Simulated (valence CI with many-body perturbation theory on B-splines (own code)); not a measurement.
Values are calculated unless marked as measured or tabulated.
**Level structure of Pa⁸⁶⁺**

Method: configuration interaction combined with many-body perturbation theory (CI+MBPT): three valence electrons over a frozen Dirac-Fock core [He], a basis of 9 s, 9 p, 8 d, 6 f, 3 g, 1 h functions for each j, with the one-electron correlation potential Σ1, the two-electron term Σ2, the three-electron term Σ3, Breit, model QED; selected CI, second order for the rest, scaled by the run's own slope (own B-spline code, finite nucleus).

No measured spectrum was set against this ion. As an estimate, large intervals hold to a few tenths of a per cent, small ones and those within an open d or f shell to about a per cent.

Levels 1 to 43 of 43, with energies above the lowest level, (2s^2 2p1/2) J=1/2. "Leading %" is the weight of the configuration and term that name the level; weights of strongly mixed levels are sums over their largest components and can fall short, so below about 35 % the name and the second component can differ from the true leading terms, or belong to a minority configuration. In the jj column 3d3/2^4 stands for four electrons in 3d with j = 3/2.

| No. | Configuration | Term | J | E (eV) | Leading % | Leading jj | g | Second component |
| --- | --- | --- | --- | --- | --- | --- | --- | --- |
| 1 | 2s2 2p | 2P° | 1/2 | 0 | 100 | 2s^2 2p1/2 (100 %) | 0.583 |  |
| 2 | 2s 2p2 | 4P | 1/2 | 397 | 47 | 2s 2p1/2^2 (100 %) | 1.958 | 32 % 2s 2p2 2S |
| 3 | 2s2 2p | 2P° | 3/2 | 3874 | 99 | 2s^2 2p3/2 (99 %) | 1.277 |  |
| 4 | 2s 2p2 | 4P | 3/2 | 4156 | 89 | 2s 2p1/2 2p3/2 (100 %) | 1.591 | 8 % 2s 2p2 2D |
| 5 | 2s 2p2 | 2D | 5/2 | 4199 | 65 | 2s 2p1/2 2p3/2 (100 %) | 1.273 | 35 % 2s 2p2 4P |
| 6 | 2s 2p2 | 2D | 3/2 | 4302 | 60 | 2s 2p1/2 2p3/2 (100 %) | 0.957 | 39 % 2s 2p2 2P |
| 7 | 2s 2p2 | 2P | 1/2 | 4302 | 68 | 2s 2p1/2 2p3/2 (100 %) | 1.276 | 32 % 2s 2p2 4P |
| 8 | 2p3 | 2P° | 3/2 | 4708 | 49 | 2p1/2^2 2p3/2 (99 %) | 1.284 | 27 % 2p3 2D° |
| 9 | 2s 2p2 | 4P | 5/2 | 8048 | 65 | 2s 2p3/2^2 (100 %) | 1.400 | 35 % 2s 2p2 2D |
| 10 | 2s 2p2 | 2S | 1/2 | 8195 | 67 | 2s 2p3/2^2 (100 %) | 1.904 | 21 % 2s 2p2 4P |
| 11 | 2s 2p2 | 2P | 3/2 | 8196 | 57 | 2s 2p3/2^2 (100 %) | 1.148 | 33 % 2s 2p2 2D |
| 12 | 2p3 | 4S° | 3/2 | 8513 | 56 | 2p1/2 2p3/2^2 (100 %) | 1.416 | 44 % 2p3 2D° |
| 13 | 2p3 | 2D° | 5/2 | 8534 | 100 | 2p1/2 2p3/2^2 (100 %) | 1.139 |  |
| 14 | 2p3 | 2P° | 1/2 | 8614 | 100 | 2p1/2 2p3/2^2 (100 %) | 0.583 |  |
| 15 | 2p3 | 2P° | 3/2 | 12446 | 51 | 2p3/2^3 (100 %) | 1.271 | 28 % 2p3 2D° |
| 16 | 2s2 3s | 2S | 1/2 | 17552 | 98 | 2s^2 3s (98 %) | 1.968 |  |
| 17 | 2s2 3p | 2P° | 1/2 | 17678 | 97 | 2s^2 3p1/2 (97 %) | 0.641 |  |
| 18 | 2s 2p 3s | 4P° | 1/2 | 17819 | 86 | 2s 2p1/2 3s (99 %) | 2.343 | 13 % 2s 2p 3s 2P° |
| 19 | 2s 2p 3s | 4P° | 3/2 | 17852 | 57 | 2s 2p1/2 3s (100 %) | 1.497 | 43 % 2s 2p 3s 2P° |
| 20 | 2s 2p 3s | 2P° | 1/2 | 17898 | 96 | 2s 2p1/2 3s (99 %) | 0.641 |  |
| 21 | 2s 2p 3p | 4D | 1/2 | 17925 | 72 | 2s 2p1/2 3p1/2 (100 %) | 0.237 | 22 % 2s 2p 3p 2P |
| 22 | 2s 2p 3p | 4D | 3/2 | 17957 | 38 | 2s 2p1/2 3p1/2 (100 %) | 1.052 | 36 % 2s 2p 3p 2D |
| 23 | 2s 2p 3p | 4P | 1/2 | 18027 | 44 | 2s 2p1/2 3p1/2 (99 %) | 1.867 | 32 % 2s 2p 3p 2S |
| 24 | 2p2 3s | 4P | 1/2 | 18284 | 44 | 2p1/2^2 3s (98 %) | 1.970 | 32 % 2p2 3s 2S |
| 25 | 2p2 3p | 2P° | 1/2 | 18381 | 47 | 2p1/2^2 3p1/2 (98 %) | 0.631 | 37 % 2p2 3p 4D° |
| 26 | 2s2 3p | 2P° | 3/2 | 18822 | 98 | 2s^2 3p3/2 (98 %) | 1.309 |  |
| 27 | 2s2 3d | 2D | 3/2 | 18895 | 98 | 2s^2 3d3/2 (98 %) | 0.775 |  |
| 28 | 2s 2p 3p | 4P | 3/2 | 19088 | 31 | 2s 2p1/2 3p3/2 (100 %) | 1.376 | 26 % 2s 2p 3p 4D |
| 29 | 2s 2p 3p | 2D | 5/2 | 19122 | 43 | 2s 2p1/2 3p3/2 (96 %) | 1.285 | 39 % 2s 2p 3p 4D |
| 30 | 2s 2p 3p | 2D | 3/2 | 19131 | 41 | 2s 2p1/2 3p3/2 (100 %) | 1.227 | 26 % 2s 2p 3p 2P |
| 31 | 2s 2p 3p | 2P | 1/2 | 19135 | 45 | 2s 2p1/2 3p3/2 (100 %) | 1.339 | 21 % 2s 2p 3p 2S |
| 32 | 2s 2p 3d | 4F° | 3/2 | 19147 | 67 | 2s 2p1/2 3d3/2 (100 %) | 0.577 | 14 % 2s 2p 3d 2D° |
| 33 | 2s2 3d | 2D | 5/2 | 19181 | 94 | 2s^2 3d5/2 (94 %) | 1.182 |  |
| 34 | 2s 2p 3d | 2F° | 5/2 | 19183 | 37 | 2s 2p1/2 3d3/2 (100 %) | 0.974 | 37 % 2s 2p 3d 4F° |
| 35 | 2s 2p 3d | 2P° | 3/2 | 19204 | 30 | 2s 2p1/2 3d3/2 (100 %) | 1.110 | 25 % 2s 2p 3d 2D° |
| 36 | 2s 2p 3d | 4D° | 1/2 | 19208 | 52 | 2s 2p1/2 3d3/2 (100 %) | 0.448 | 42 % 2s 2p 3d 2P° |
| 37 | 2s 2p 3d | 4P° | 5/2 | 19439 | 32 | 2s 2p1/2 3d5/2 (100 %) | 1.285 | 31 % 2s 2p 3d 4D° |
| 38 | 2s 2p 3d | 2F° | 7/2 | 19474 | 42 | 2s 2p1/2 3d5/2 (100 %) | 1.201 | 35 % 2s 2p 3d 4F° |
| 39 | 2s 2p 3d | 2P° | 3/2 | 19486 | 36 | 2s 2p1/2 3d5/2 (90 %) | 1.147 | 27 % 2s 2p 3d 2D° |
| 40 | 2s 2p 3d | 2F° | 5/2 | 19488 | 44 | 2s 2p1/2 3d5/2 (100 %) | 1.073 | 27 % 2s 2p 3d 2D° |
| 41 | 2p2 3p | 2P° | 3/2 | 19549 | 33 | 2p1/2^2 3p3/2 (89 %) | 1.296 | 17 % 2p2 3p 4D° |
| 42 | 2p2 3d | 2D | 3/2 | 19599 | 44 | 2p1/2^2 3d3/2 (99 %) | 0.774 | 31 % 2p2 3d 4F |
| 43 | 2p2 3d | 2D | 5/2 | 19893 | 37 | 2p1/2^2 3d5/2 (99 %) | 1.178 | 17 % 2p2 3d 4D |

The ionisation energy to 2s2 1S_0 of the next ion comes out as 30788 eV (NIST: 30800 ± 240 eV (theoretical)). All 43 levels together are meant to be complete up to 19900 eV.

Run time: the calculation behind this took 8.1 s of wall time on one thread of Arm Neoverse V2. The host was shared with other jobs, which can slow a run.
